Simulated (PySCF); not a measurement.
Constitutional and geometric isomers with formula CH6O2Si. Gas-phase values, no solvent. One relaxed conformer stands for each flexible species; it need not be the lowest. Strings in code marks are SMILES.

Quantity: vertical ionisation energy (energy after one electron is removed minus that of the parent at the parent's geometry), in eV.

Case: `OCO[SiH3]` (H–O–C–O torsion -66°, O–C–O–Si torsion -57°). Geometry of `[SiH3]OCO` (neutral, multiplicity 1, Å):

```xyz
10

O     -1.4155     0.7485    -0.7716
C     -1.2004    -0.2482     0.1933
O      0.0500    -0.1273     0.8267
Si     1.4893    -0.1327     0.0033
H     -1.4709     1.6027    -0.3263
H     -1.9527    -0.2143     0.9856
H     -1.2690    -1.1952    -0.3480
H      1.7827     1.1813    -0.6123
H      1.4623    -1.1699    -1.0572
H      2.5242    -0.4449     1.0099
```

Q: What vertical ionisation energy (energy after one electron is removed minus that of the parent at the parent's geometry) does ωB97X-D3(BJ)/def2-TZVP // B3LYP-D3(BJ)/def2-TZVP (PySCF) give?

A: 10.98 eV.
